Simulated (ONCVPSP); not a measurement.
Pseudopotential generation for zirconium: ONCV, PBE, scalar-relativistic.

Zr, optimised norm-conserving Vanderbilt (ONCV), made with ONCVPSP 4.0.1 (PBE, scalar-relativistic). Core [Kr], reference 4d2 5s2. Waves: 5s: rc 3.45 bohr, ncon 5, nbas 9, qcut 1.8 1/bohr, 3 projectors, debl 0.7 Ha; p scattering state at 0.35 Ha: rc 2.85 bohr, ncon 4, nbas 7, qcut 2.5 1/bohr, 2 projectors, debl 0.7 Ha; 4d: rc 2.40 bohr, ncon 3, nbas 8, qcut 5.3 1/bohr, 3 projectors, debl 3.4 Ha. Local part: polynomial inside 2.15 bohr (lpopt 5, dvloc0 0 Ha). Core correction: none.

In the p channel the program set the typed energies aside and used 0.050, 0.750 Ha.

All-electron outer shells of the reference configuration (PBE, scalar-relativistic, ld1.x):

```csv
shell,level (eV),outermost node (bohr),outermost maximum (bohr)
4p,-32.46,0.56,1.17
5s,-4.44,1.47,3.15
4d,-3.60,0.58,1.59
```

Estimate the cutoffs (Ha) at which the residual kinetic energy of the hardest occupied pseudo-wave falls to 1 and 0.1 mHa per electron.

11 Ha and 15 Ha. The cutoffs count occupied waves only; projector 3 of the d channel, the hardest unoccupied one, needs 36 Ha at the loose tolerance.

Does the potential have ghost states?

Ghosts flagged at negative energy: p at -26.5 eV; GHOST(+) flagged for s at 35.5 eV. A true bound ghost makes a file unfit for plane-wave use.

Its largest configuration-test error is +150 meV (4d2 5s0). 1 of 4 tests not solved or not reliable.

The ONCVPSP run behind this needed 4 s (wall time) on one thread (processor not recorded).
